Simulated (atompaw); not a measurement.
# Pseudopotential generation for gallium: PAW (atompaw), LDA (PW92), scalar-relativistic.

atompaw 4.2.0.5 was run on this input:

```
Ga 31
LDA-PW scalarrelativistic loggrid 1500 logderivrange -4 5 226
4 4 3 0 0 0
4 0 1
4 1 2
0 0 0
c
c
c
v
c
c
v
v
2
2.30 2.20 2.25 1.75
y
2.6
n
y
3.95
n
y
-0.1
n
bloechl sinc
bessel
PWSCFOUT
UPFDX 0.0125d0 UPFXMIN -7.d0 UPFZMESH 31.d0
END
```

Command:

```bash
atompaw < Ga.input > Ga.log
```

Resulting log (summary file):

```
Completed calculations for Ga (AE)

 Exchange-correlation type: LDA, Perdew-Wang correlation

 Radial integration grid is logarithmic
 r0 =   2.7104631E-04 h =   8.4024356E-03   n =      1500 rmax =   8.0000000E+01

 Scalar relativistic calculation

 AEatom converged in  46 iterations
   nz     =  31.00
   delta  =       3.712941299767E-17

 All Electron Orbital energies:
  n  l      occupancy      energy
  1  0      2.0000000E+00 -7.5061298E+02
  2  0      2.0000000E+00 -9.2748476E+01
  3  0      2.0000000E+00 -1.0977367E+01
  4  0      1.0000000E+00 -7.5530511E-01
  2  1      6.0000000E+00 -8.0852744E+01
  3  1      6.0000000E+00 -7.3922174E+00
  4  1      2.0000000E+00 -2.5684419E-01
  3  2      1.0000000E+01 -1.5635445E+00

 Total energy
   Total                    :    -3881.75784230694035

 ---
 Completed calculations for Ga (SC)

 Exchange-correlation type: LDA, Perdew-Wang correlation

 Radial integration grid is logarithmic
 r0 =   2.7104631E-04 h =   8.4024356E-03   n =      1500 rmax =   8.0000000E+01

 Scalar relativistic calculation

 SCatom converged in   1 iterations
   nz     =  31.00
   delta  =       5.557972082600E-17

 Valence Electron Orbital energies:
  n  l      occupancy      energy
   4  0      1.0000000E+00 -7.5530511E-01
   4  1      2.0000000E+00 -2.5684419E-01
   3  2      1.0000000E+01 -1.5635445E+00

 Total energy
   Total                    :    -3881.75784230873933
   Valence                  :     -271.61967793145374

 PAW parameters:
       lmax =            2
         rc =    2.3073155593767201
        irc =         1078
   rc_shape =    2.2123770706527006
    rc_vloc =    2.2498745245581104
    rc_core =    1.7632709440535985
   Vloc: truncated form - Vps(r)=A.sin(qr)/r for r<rc
   Projector type: Bloechl + Gram-Schmidt ortho.
   Sinc^2 compensation charge shape zeroed at   2.2124E+00

 Number of basis functions     6
 No.   n  nodes  l      Energy         Cp coeff         Occ
  1    4    3    0   -0.7553051E+00 -0.1914771E+01  0.1000000E+01
  2  999    4    0    0.2600000E+01 -0.4957356E+01  0.0000000E+00
  3    4    2    1   -0.2568442E+00 -0.7381531E+00  0.2000000E+01
  4  999    3    1    0.3950000E+01 -0.3031607E+01  0.0000000E+00
  5    3    0    2   -0.1563545E+01  0.1772041E+02  0.1000000E+02
  6  999    1    2   -0.1000000E+00  0.2433701E+02  0.0000000E+00

 Eigenvalues of overlap operator (in the basis of projectors):
    1        1.25758101E-01
    2        2.18372914E-01
    3        1.34910690E+00
    4        3.92085874E+00
    5        5.98361002E+00
    6        2.85001902E+01

 Orbital leakage outside PAW augmentation regions
   orb  is_core?  %out_of_sphere
   1 0    T          -0.00
   2 0    T           0.00
   3 0    T           0.00
   4 0    F          42.36
   2 1    T           0.00
   3 1    T           0.02
   4 1    F          71.00
   3 2    F           1.03

 Summary of PAW energies
   Total valence energy     :   -271.61968093571056
   Smooth energy            :     18.62858747721591
   One center               :   -290.24826841292645
   Smooth kinetic           :     15.19443058162908
   Vloc energy              :      3.32675339063578
   Smooth exch-corr         :     -3.73234366964367
   One-center xc            :   -141.34999729330843
```

The run took about 11 s on one core of a shared server CPU.
